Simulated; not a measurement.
One change: `C[CH2][GeH2][Cl]` becomes `[SiH3][CH2][GeH2][Cl]`.

PBE0-D4/def2-TZVP geometries, multiplicity 1. Each molecule was computed in one conformer, which needn't be the lowest.

Scalar relativity is left out up to krypton.

```csv
property,`C[CH2][GeH2][Cl]`
size of the dipole moment (B3LYP/def2-TZVPP) / D,2.49
LUMO energy (PBE0/def2-TZVPP) / eV,0.15
HOMO–LUMO gap (PBE/def2-TZVPP) / eV,6.19
LUMO energy (PBE/def2-TZVPP) / eV,-0.78
HOMO–LUMO gap (PBE0/def2-TZVPP) / eV,8.41
LUMO energy (ωB97M-V/def2-TZVPP) / eV,2.03
```

(1) What does the change do to each property? (Estimate.)

## Answers

(1) The program gave:
```json
{"property": "size of the dipole moment (B3LYP/def2-TZVPP) / D", "`[SiH3][CH2][GeH2][Cl]`": "2.45", "shift": "-0.04"}
{"property": "LUMO energy (PBE0/def2-TZVPP) / eV", "`[SiH3][CH2][GeH2][Cl]`": "0.01", "shift": "-0.14"}
{"property": "HOMO–LUMO gap (PBE/def2-TZVPP) / eV", "`[SiH3][CH2][GeH2][Cl]`": "6.29", "shift": "0.10"}
{"property": "LUMO energy (PBE/def2-TZVPP) / eV", "`[SiH3][CH2][GeH2][Cl]`": "-0.91", "shift": "-0.13"}
{"property": "HOMO–LUMO gap (PBE0/def2-TZVPP) / eV", "`[SiH3][CH2][GeH2][Cl]`": "8.52", "shift": "0.11"}
{"property": "LUMO energy (ωB97M-V/def2-TZVPP) / eV", "`[SiH3][CH2][GeH2][Cl]`": "1.79", "shift": "-0.24"}
```

With PBE0 the HOMO falls by 0.25 eV and the LUMO falls by 0.14 eV, so the gap widens by about 0.11 eV. PBE moves the HOMO by -0.23 eV and ωB97M-V by -0.24 eV. Dipoles are sizes alone; their direction can turn.

B3LYP here is the variant with VWN-RPA as its local correlation; programs differ in this.

Positive LUMOs are unbound, so they and the gaps depend on the basis.

Wall times of runs on species here (11 atoms): PBE0-D4/def2-TZVPP single point (2 runs), 2.9 to 4.2 s each; B97M-V/def2-TZVPP single point, 8.5 s; wB97M-V/def2-TZVPP single point (2 runs), 11 to 16 s each; PBE0-D4/def2-TZVP relaxation (2 runs), 18 to 69 s each; PBE0-D4/def2-TZVP vibrational analysis, 2.3 min. They ran on 4 threads of Arm Neoverse V1 (where recorded). Some hosts were shared, and the program was a development build.
